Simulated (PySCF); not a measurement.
Al2(mu-NH2)2(H)4 (Al2H8N2), SMILES [NH2][AlH2].[NH2][AlH2] (of the two monomers; the molecule is their bridged dimer), neutral, multiplicity 1.

Geometry optimised at PBE0-D3(BJ)/def2-SVP. The isomer is the one that the SMILES or the coordinates give; other isomers of the formula were not compared.

The numbers are results of PBE/def2-TZVP (PySCF), not measurements.

Symmetry labels are those of the subgroup D2h that the program uses (full group D2h).

**Question.** List the valence orbital energies around the gap with their symmetry. (The exact figures need the calculation; the answer reports its results.)

**Answer.** 
```csv
orbital,symmetry,energy (eV)
HOMO−7,Ag,-12.26
HOMO−6,B1u,-10.20
HOMO−5,B2u,-9.26
HOMO−4,B3g,-8.24
HOMO−3,Ag,-8.22
HOMO−2,B1u,-6.79
HOMO−1,B2g,-6.71
HOMO,B3u,-6.69
LUMO,B2u,-1.01
LUMO+1,Ag,-0.52
LUMO+2,B3g,0.47
LUMO+3,B3u,0.75
```
